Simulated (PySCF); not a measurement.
Screening by computed properties: pick the candidate that meets the target.

Each SMILES stands for a single optimised conformer of the isolated species, non-relativistic unless stated. Electronic properties by PySCF.

The conformers computed, where there is a choice (atom-mapped SMILES and torsion angles):
- `[OH:1][C:2]([OH:3])[CH2:4][O:5][SiH3:6]`: O1–C2–C4–O5 -24°, C2–C4–O5–Si6 -170°, H–O1–C2–O3 159°, H–O3–C2–O1 17°
- `[CH2:1][C:2](=[CH2:3])[S:4][SiH3:5]`: C1–C2–S4–Si5 -89°
- `[CH2:1]=[CH:2][SiH:3][S:4][CH3:5]`: C1–C2–Si3–S4 -157°, C2–Si3–S4–C5 -167°
- `[CH2:1]=[C:2][SiH2:3][S:4][CH3:5]`: C1–C2–Si3–S4 84°, C2–Si3–S4–C5 62°
- `[CH3:1][CH:2]([CH3:3])[NH+:4][SiH3:5]`: C1–C2–N4–Si5 166°

Question: Wanted: isotropic g value below 2.003 (unrestricted B3LYP/pcH-1, mean-field spin–orbit) and smallest rotational constant below 1.9 GHz (GFN2-xTB), at GFN2-xTB geometries. Which candidate meets both?
A. `[CH2]C(=C)S[SiH3]` [radical]
B. `S(C)[SiH]C=C` [radical]
C. `O[C](O)CO[SiH3]` [radical]
D. `C=[C][SiH2]SC` [radical]
E. `CC(C)[NH+][SiH3]` [radical]

Answer: D. Computed values:
```csv
species,isotropic g value,smallest rotational constant
C=[C][SiH2]SC [radical],2.00226,1.586 GHz
[CH2]C(=C)S[SiH3] [radical],2.00256,1.963 GHz
O[C](O)CO[SiH3] [radical],2.00317,1.142 GHz
CC(C)[NH+][SiH3] [radical],2.00384,1.769 GHz
S(C)[SiH]C=C [radical],2.00504,1.248 GHz
```

Time and hardware: 5 timed runs behind this (inputs of 12 to 16 atoms) took 38 to 69 s of wall time each (median 58 s), on one thread of Arm Neoverse N1 or Arm Neoverse V1. The hosts were shared with other jobs, which can slow a run.
